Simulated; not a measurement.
Reaction (substitution at a C–C bond): `C[C@H]1C[C@@H]1C` + `C[CH2][Al]([OH])[SH]` → `C[CH2][Al]([SH])[O]C` + `CC1CC1`

Gas-phase electronic energies from the program, PBE0-D4/def2-TZVP geometries. CCSD(T)/CBS adds triple-zeta CCSD(T) − MP2 to the extrapolated MP2 energy (def2 sets, frozen cores). DFT in def2-TZVPP. B3LYP here is the variant with VWN-RPA as its local correlation; programs differ in this. Each species was taken in one conformer, which may not be the lowest.

`C[C@H]1C[C@@H]1C`:

```xyz
15

C     0.218   -1.842   -0.740
C     0.292   -0.350   -0.595
C    -0.956    0.479   -0.688
C    -0.248    0.328    0.626
C     0.470    1.497    1.235
H     1.061   -2.334   -0.245
H     0.226   -2.143   -1.791
H    -0.701   -2.230   -0.292
H     1.185    0.106   -1.015
H    -0.899    1.443   -1.181
H    -1.895   -0.042   -0.831
H    -0.732   -0.333    1.341
H     1.261    1.170    1.916
H    -0.215    2.137    1.799
H     0.934    2.113    0.460
```

`C[CH2][Al]([OH])[SH]`:

```xyz
12

C     1.685    0.164   -0.811
C     0.207    0.534   -0.944
Al   -0.936   -0.114    0.491
O    -2.590    0.252    0.482
S    -0.047   -1.314    2.101
H     2.278    0.552   -1.644
H     1.831   -0.919   -0.787
H     2.121    0.563    0.109
H     0.086    1.622   -1.002
H    -0.200    0.156   -1.890
H    -3.226   -0.022    1.140
H    -1.209   -1.474    2.756
```

`C[CH2][Al]([SH])[O]C`:

Cartesian coordinates in Å:
```
C -0.952 2.470 -0.805
C -0.801 0.992 -1.165
Al 0.107 -0.087 0.176
S 0.820 0.847 2.029
O 0.349 -1.734 -0.075
C 0.923 -2.814 0.592
H -1.524 2.607 0.116
H -1.467 3.029 -1.592
H 0.018 2.951 -0.650
H -1.782 0.539 -1.351
H -0.256 0.880 -2.110
H 1.318 -0.303 2.515
H 0.173 -3.593 0.768
H 1.350 -2.535 1.564
H 1.726 -3.249 -0.012
```

`CC1CC1`:

```xyz
12

C    -0.852   -0.677    0.986
C    -0.479    0.151   -0.210
C     0.724   -0.209   -1.025
C     0.736    1.023   -0.168
H    -1.433   -0.096    1.708
H    -1.447   -1.548    0.699
H     0.043   -1.041    1.497
H    -1.321    0.548   -0.769
H     0.680   -0.084   -2.099
H     1.314   -1.057   -0.697
H     1.334    1.003    0.736
H     0.701    1.988   -0.659
```

```csv
level,ΔE (kcal/mol),difference from CCSD(T)/CBS
PBE-D4,14.7,-1.5
r2SCAN-D4,15.0,-1.2
PBE0-D4,15.1,-1.1
ωB97X-V,14.5,-1.7
ωB97M-V,15.2,-1.0
B2PLYP,14.5,-1.7
PBE,14.5,-1.7
r2SCAN,15.0,-1.2
PBE0,15.0,-1.2
B3LYP,13.3,-2.9
HF/def2-TZVPP,12.5,-3.7
CCSD(T)/def2-TZVPP,15.6,-0.6
SCS-MP2/def2-QZVPP,16.0,-0.2
HF/CBS(def2),12.4,-3.8
MP2/CBS(def2),17.8,1.6
CCSD/CBS(def2),15.9,-0.3
CCSD(T)/CBS,16.2,0
```

Largest T1 diagnostic among the species: 0.011.

In def2-TZVPP, CCSD(T) changes the Hartree–Fock value by +3.1 kcal/mol (the triples alone add +0.3 kcal/mol) and MP2 changes it by +4.6 kcal/mol.

CCSD(T)/CBS has its own doubt, a few kJ/mol and more with outer-core shells, so smaller differences from it don't rank the levels.

Wall times of runs on species here (12 to 15 atoms): PBE0-D4/def2-TZVPP single point (4 runs), 2.4 to 5.5 s each on 2 to 4 threads, plus one NVIDIA H100 GPU for 2 of the runs; r2SCAN-D4/def2-TZVPP single point (4 runs), 3.1 to 9 s each on 2 to 4 threads, plus one NVIDIA H100 GPU for 2 of the runs; B97M-V/def2-TZVPP single point (2 runs), 4.7 to 15 s each on 2 threads, plus one NVIDIA H100 GPU for one of the runs; wB97M-V/def2-TZVPP single point (4 runs), 4.8 to 21 s each on 2 to 4 threads, plus one NVIDIA H100 GPU for 2 of the runs; PBE0-D4/def2-TZVP relaxation (4 runs), 16 to 59 s each on 2 to 4 threads, plus one NVIDIA H100 GPU for 2 of the runs; CCSD(T)/def2-TZVPP single point (4 runs), 3.9 s to 20 min each on 2 to 4 threads, plus one NVIDIA H100 GPU for 2 of the runs. They ran on various AMD EPYC and Arm Neoverse processors. The hosts and some GPUs were shared, and the program was a development build.
